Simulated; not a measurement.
`BN[SiH2]C` → `BN[SiH3]` + `[CH2]` (triplet) at 700 K and 1 bar (formal loss of a carbene).

Gas-phase electronic energies from the program, PBE0-D4/def2-TZVP geometries. CBS: MP2 limit from def2 TZ/QZ plus the TZ coupled-cluster correction, frozen cores. This one scheme is used for every species. Triplets are unrestricted, without spin–orbit coupling. Each species was taken in one conformer, which may not be the lowest.

```tsv
species	CCSD(T)/CBS energy (Eh)	H − E (kJ/mol)	S (J/(mol·K))
`BN[SiH2]C`	-411.50828	322.3	454.5
`BN[SiH3]`	-372.22946	227.4	384.8
`[CH2]` (triplet)	-39.09499	70.4	226.8
```

H − E and S are ideal-gas, rigid-rotor, harmonic terms from PBE0-D4/def2-TZVP, for one conformer and one mirror image of each species, with the whole ground term of open shells counted as degenerate. 1 Eh = 2625.50 kJ/mol, R = 8.31446 J/(mol·K).

By hand: ΔE, ΔH, ΔS and ΔG.

ΔE = (-372.22946) + (-39.09499) − (-411.50828) = 0.18383 Eh = 482.6 kJ/mol. Δ(H − E) = 227.4 + 70.4 − 322.3 = -24.5, so ΔH = 458.1 kJ/mol. ΔS = 384.8 + 226.8 − 454.5 = 157.1 J/(mol·K). ΔG = 458.1 − 700 × (157.1)/1000 = 348.1 kJ/mol.

By hand: the equilibrium constant, and the temperature at which ΔG would vanish if ΔH and ΔS stayed fixed.

log₁₀ K = −ΔG/(RT ln 10) = -26.0. ΔG = 0 at ΔH/ΔS = 2916 K, far beyond where these terms or the molecules hold.

The number of gas molecules changes by +1, which sets the sign of ΔS. A doubt of 5 kJ/mol in ΔE shifts log₁₀ K by 0.4 here. Other conformers and mirror images would add mixing entropy, several J/(mol·K) or more a flexible species. Modes under 60 cm⁻¹, often nearly free rotors, make the harmonic entropy too high. A triplet takes part, so the spin changes. These are equilibria of isolated gas molecules and say nothing of rates. Largest T1 diagnostic: 0.012 (customary marks: 0.02 for closed shells, 0.045 for open ones).

Wall-clock times of runs on species here (3 to 12 atoms): PBE0-D4/def2-TZVP relaxation (3 runs), 2.4 to 37 s each; PBE0-D4/def2-TZVP vibrational analysis (3 runs), 1.9 s to 3.8 min each. They ran on 2 to 4 threads of AMD EPYC 7R13 or Arm Neoverse V2 (where recorded). Some hosts were shared, so the times are rough. The program was a development build.
